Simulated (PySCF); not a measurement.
**Structure elucidation problem**

Molecular formula: C8H7F. Simulated spectra:

¹H NMR (400 MHz, computed): δ 5.92 (m, 1H), 5.84 (m, 1H), 5.47 (m, 1H), 5.42 (m, 1H), 3.31 (m, 1H), 3.29 (m, 1H), 3.16 (m, 1H).

¹³C{¹H} NMR (computed): δ 137.8 (CH), 135.5 (CH), 130.0 (CH), 122.7 (CH), 107.6 (C), 57.4 (CH), 56.3 (CH), 50.6 (CH).

Computational details: PBE0/pcSseg-1 with gauge-including orbitals, geometry: GFN2-xTB, in PySCF (single conformer, non-relativistic Hamiltonian, gas phase).

Chemical shifts δ = σref − σ; TMS for ¹H and ¹³C, all at this level.

Task: Which of these isomers gave the spectra?
A. C#C/C(F)=C/C=C\C=C
B. C#CC#C/C(C)=C(\C)F
C. C=CC1=CC(=C)/C1=C/F
D. C=C1C=C/C1=C/C=C\F
E. F[C@@]12C=C[C@H]3C=C[C@@H]1[C@H]32
F. C#CC(F)=C1CC=CC1

Result: E. 

Rings plus π bonds: 5 (3 rings in the answer). 8 carbon signals for 8 carbons: no two carbons are equivalent. Carbon types of the structure: 1 × C, 7 × CH, which accounts for all hydrogens. δC 137.8, 135.5, 130.0, 122.7: alkene CH; the olefinic region. δC 107.6, 56.3, 50.6: three-membered-ring carbon. δC 57.4: allylic sp3 CH. δH 5.92, 5.84, 5.47, 5.42: hydrogen on an alkene CH; a vinylic proton, deshielded by the sp2 carbon and the C=C anisotropy. δH 3.16: hydrogen on an allylic sp3 CH; allylic position.

The others: C#C/C(F)=C/C=C\C=C has carbons computed at 151.1, 139.4, 139.3, 128.7, 128.2, 123.0, 94.1, 82.0, with a different DEPT pattern; C#CC(F)=C1CC=CC1 would give 5 signals for carbon-bound and other non-exchanging H, not 7; C=C1C=C/C1=C/C=C\F has carbons computed at 159.2, 156.7, 155.9, 154.6, 148.8, 114.8, 112.8, 103.3, with a different DEPT pattern; C#CC#C/C(C)=C(\C)F would give 3 signals for carbon-bound and other non-exchanging H, not 7; C=CC1=CC(=C)/C1=C/F has carbons computed at 160.7, 150.8, 147.0, 143.5, 134.7, 132.8, 128.4, 100.7, with a different DEPT pattern.

Splittings by ¹⁹F in the carbon and heteronuclear signals aren't shown, as no couplings were computed. Shifts are as computed. Against solution values, carbons near 30 ppm lie about +3 ppm off and those near 130 ppm about +5 ppm. Of 1211 compounds with measured shifts, 218 miss one by over three times the rms of a fit or turn the order of signals round; such compounds aren't used in these exercises. Multiplicities follow the n + 1 count of equivalent neighbours, as no J values were calculated; m marks all less simple cases, F and P coupling included.

Time and hardware: 6 timed runs behind this (PBE0/pcSseg-1 NMR shielding; inputs of 16 atoms) needed 26 to 92 s of wall time each (median 37 s), on one thread of Arm Neoverse V1 or Arm Neoverse V2 (where recorded). Some hosts were shared, so the times are rough.
